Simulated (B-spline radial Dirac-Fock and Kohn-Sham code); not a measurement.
# Auger decay of the 4f5/2 hole in Hs⁷⁺

System: Hs⁷⁺, configuration [Rn] 5f14 6d1 (predicted ground configuration).

The run's input, task.json:

```json
{"items": [{
  "Z": 108,
  "q": 7,
  "cfg": [[1, 0, 2], [2, 0, 2], [2, 1, 6], [3, 0, 2], [3, 1, 6], [3, 2, 10], [4, 0, 2], [4, 1, 6], [4, 2, 10], [4, 3, 14], [5, 0, 2], [5, 1, 6], [5, 2, 10], [5, 3, 14], [6, 0, 2], [6, 1, 6], [6, 2, 1]],
  "A": 269,
  "rrms": 5.9666,
  "do": ["binding", "quiet", "decay"],
  "holes": ["K", "L1", "L2", "L3", "M1", "M2", "M3", "M4", "M5", "N1", "N2", "N3", "N4", "N5", "N6", "N7"]
}]}
```

Run with: `python xray_run.py task.json out`

Calculated with a B-spline atomic structure program, using independent-particle radiative and Coulomb Auger rates from relativistic LDA hole-state orbitals, with Dirac-Fock energies. Kinetic energies are configuration averages from the vacuum level; the two-hole energies are estimated from single-hole states.

```tsv
transition	kinetic energy (eV)	width (meV)	share (%)
N6-O1O6	33.05	102	8.1
N6-O1O7	37.74	26.6	2.1
N6-O3O4	95.34	36.8	2.9
N6-O3O5	121.2	22.8	1.8
N6-O2O6	136.8	93.2	7.4
N6-O2O7	140.6	18.6	1.5
N6-O4O5	270.9	12.0	1.0
N6-O3O6	298.8	137	10.9
N6-O4O6	452.4	123	9.8
N6-O4O7	455.0	9.91	0.8
N6-O5O6	474.5	188	15.0
N6-O6P1	593.3	18.8	1.5
N6-O6P2	632.5	18.5	1.5
N6-O6O6	654.0	134	10.7
N6-O6O7	658.1	220	17.5
N6-O6P3	668.6	25.4	2.0
```

The listed channels hold 95 % of the non-radiative rate. Summed by principal shells, of 1.25 eV in all: NOO 91.2 %, NOP 8.7 %.
